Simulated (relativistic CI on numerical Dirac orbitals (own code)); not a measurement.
**Mc CVI: sensitivity of the levels to the model**

Base calculation: Dirac-Coulomb-Breit CI, separate exchange-only KLI orbitals for each configuration, QED by a radiative potential, unscaled Slater integrals.

CI space (outside the closed core 1s2): 2s²2p⁶, 2s²2p⁵3s, 2s²2p⁵3p, 2s²2p⁵3d, 2s2p⁶3s, 2s²2p⁵4s, 2s²2p⁵4p, 2s²2p⁴3s², 2s2p⁶3p, 2s²2p⁵4d, 2s²2p⁵4f, 2s²2p⁴3s3p, 2s2p⁶3d, 2s²2p⁴3s3d, 2s²2p⁴3p², 2s²2p⁴3p3d. Levels of other configurations are missing.

Variants: (1) configuration mixing switched off. Shifts of the energy above 2s²2p⁶ ¹S0, in eV, for the lowest level and the first level of each name with at least 55 % of one term (blank where a level changes its place among those of its configuration and J or its character, or is not in the variant):

```tsv
Level	Base	Δ(1)
2s²2p⁶ ¹S0	0.0	0.0
2s²2p⁵3s ³P°2	18974.5	-0.7
2s²2p⁵3s ¹P°1	18992.6	-0.6
2s²2p⁵3p ³D3	22892.3	-1.7
2s²2p⁵3p ¹P1	22895.2	-1.5
2s²2p⁵3p ³P2	22919.7	-1.7
2s²2p⁵3p ¹S0	23032.2	-0.3
2s²2p⁵3d ³P°0	23175.3	-0.9
2s²2p⁵3d ³P°1	23188.0	-1.0
2s²2p⁵3d ³F°4	23823.1	-1.6
2s²2p⁵3d ³D°3	23856.2	-1.5
2s²2p⁵3d ¹P°1	23899.5	-1.3
2s²2p⁵4s ³P°2	29428.3	-4.1
2s²2p⁵4s ¹P°1	29434.2	-4.1
2s²2p⁵4p ³D3	31019.3	-4.0
2s²2p⁵4p ¹P1	31020.4	-3.7
2s²2p⁵4p ³P2	31029.8	-4.1
2s²2p⁵4p ¹S0	31063.2	-2.1
2s²2p⁵4d ³P°0	31126.4	-3.9
2s²2p⁵4d ³P°1	31130.8	-4.0
2s²2p⁵4d ³F°4	31406.3	-4.0
2s²2p⁵4d ³D°3	31418.8	-4.0
```

At this charge energies of transitions that change n are usually good to better than 1 %, and those within a shell (Δn = 0) to a few per cent.

Ionisation energy from the two ground configurations alone: base 41230.9 eV.

LS names give the leading component of a level, which can be under half, so a name can repeat, a term be missing and a line seem to break the LS rules.

Run times: of two timed runs behind this, the shorter needed 2.1 s of wall time and the longer 2.4 s, on one thread (processor not recorded).
